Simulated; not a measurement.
Total energies of WSMe4 (C4H12SW) from the program at B3LYP-D4/def2-TZVP, gas phase (1 Eh = 27.2114 eV = 2625.5 kJ/mol). The reference geometry is relaxed at PBE0-D4/def2-SVP.

```
                state   geometry  energy (Eh)
     charge 0 singlet  reference   -625.10494
     charge 1 doublet  reference   -624.77731
free W atom (quintet)          –    -66.94568
free S atom (triplet)          –   -398.13237
free C atom (triplet)          –    -37.85948
free H atom (doublet)          –     -0.50215
```

In the def2 sets W takes a core potential; there is no spin–orbit coupling. B3LYP takes the VWN-RPA correlation.

**Question.** Work out the vertical ionisation energy to the doublet.

**Answer.** E(charge 1 doublet) − E(charge 0 singlet) = -624.77731 − (-625.10494) = 0.32763 Eh = 8.92 eV. For comparison, −ε of the highest occupied level is 7.04 eV at this level, 1.88 eV less.

**Question.** What is the binding energy per atom against free atoms?

**Answer.** Atoms: 1 × (-66.94568) + 1 × (-398.13237) + 4 × (-37.85948) + 12 × (-0.50215) = -622.54177 Eh. Binding: -622.54177 − (-625.10494) = 2.56317 Eh = 69.75 eV, or 3.87 eV for each of 18 atoms (no zero-point energy, no counterpoise term).

Of two timed runs behind this (B3LYP-D4/def2-TZVP single point; inputs of 18 atoms), the shorter needed 3.7 s of wall time and the longer 19 s, on 4 threads of Intel Xeon Platinum 8581C. Launch command: `dft run in.yaml --threads 4 --pin off --events-out ev --progress --plain --max-ram 4787MiB`. The hosts were shared with other jobs. The program was a development build.
